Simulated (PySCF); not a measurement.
The numbers are results of B3LYP-D3(BJ)/def2-TZVP // B3LYP-D3(BJ)/def2-SVP run with PySCF, not measurements. All species are isolated molecules in the gas phase. One relaxed conformer stands for a flexible species; it need not be the lowest. B3LYP has the VWN-RPA correlation part, as in Gaussian. Delta-SCF ions had no search for a lower state. Excitations are Tamm–Dancoff values on a coarser integration grid. The basis has no diffuse functions, so Rydberg states are missing or too high.

Reference species: [Al(F)3(O(CH3)2)] (neutral, multiplicity 1).

```
Quantity                                   Value
--------------------------------------  --------
T1 excitation (TDA)                      7.79 eV
vertical ionisation energy (Delta-SCF)  11.88 eV
```

Changed species: [Al(F)3(pyridine)] (adduct with pyridine; the reference has adduct with O(CH3)2).

**Question.** What does the change do to the T1 excitation (TDA) and vertical ionisation energy (Delta-SCF)?

**Answer.** the T1 excitation (TDA) falls by 3.56 eV, to 4.23 eV; the vertical ionisation energy (Delta-SCF) drops by 0.97 eV, to 10.91 eV.
